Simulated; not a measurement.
`C=C[SiH2]I` + `[SH][GeH3]` → `C=C[SiH2][S][GeH3]` + HI at 500 K and 1 bar (ligand exchange at the Si–I bond).

Isolated molecules relaxed with PBE0-D4/def2-TZVP; ΔE leaves out vibrations. CCSD(T)/CBS is the MP2 limit (def2-TZVPP, def2-QZVPP) plus CCSD(T) − MP2 in def2-TZVPP, frozen cores. Elements past krypton have def2 core potentials. For Ge, I outer-core shells are correlated without core-valence functions, which leaves a few kJ/mol of doubt a bond. Scalar relativity is left out up to krypton. One conformer a species, not always the lowest.

```
             species  CCSD(T)/CBS energy (Eh)  H − E (kJ/mol)  S (J/(mol·K))
        `C=C[SiH2]I`               -665.64962           198.4          394.7
        `[SH][GeH3]`              -2476.30083           114.8          326.3
`C=C[SiH2][S][GeH3]`              -2843.90672           283.1          477.3
                  HI               -298.03592            28.6          221.6
```

H − E and S are ideal-gas, rigid-rotor, harmonic terms from PBE0-D4/def2-TZVP, for one conformer and one mirror image of each species. 1 Eh = 2625.50 kJ/mol, R = 8.31446 J/(mol·K).

Question: By hand: ΔE, ΔH, ΔS and ΔG.

Answer: ΔE = (-2843.90672) + (-298.03592) − (-665.64962) − (-2476.30083) = 0.00781 Eh = 20.5 kJ/mol. Δ(H − E) = 283.1 + 28.6 − 198.4 − 114.8 = -1.5, so ΔH = 19.0 kJ/mol. ΔS = 477.3 + 221.6 − 394.7 − 326.3 = -22.1 J/(mol·K). ΔG = 19.0 − 500 × (-22.1)/1000 = 30.1 kJ/mol.

Question: By hand: the equilibrium constant, and the temperature at which ΔG would vanish if ΔH and ΔS stayed fixed.

Answer: log₁₀ K = −ΔG/(RT ln 10) = -3.1. ΔH and −TΔS have one sign here, so there is no such temperature.

TΔS isn't small against ΔH here. A doubt of 5 kJ/mol in ΔE shifts log₁₀ K by 0.5 here. Other conformers and mirror images would add mixing entropy, several J/(mol·K) or more a flexible species. Modes under 60 cm⁻¹, often nearly free rotors, make the harmonic entropy too high. These are equilibria of isolated gas molecules and say nothing of rates. Largest T1 diagnostic: 0.012 (customary marks: 0.02 for closed shells, 0.045 for open ones).

Wall-clock times of runs on species here (2 to 13 atoms): PBE0-D4/def2-TZVPP single point (4 runs), 0.35 to 2.6 s each on 2 to 4 threads, plus one NVIDIA H100 GPU for one of the runs; PBE0-D4/def2-TZVP vibrational analysis (4 runs), 3.6 s to 1.8 min each on 2 to 4 threads, plus one NVIDIA H100 GPU for one of the runs. The processor was Arm Neoverse V1 (where recorded). Some hosts and some GPUs were shared, so the times are rough. The program was a development build.
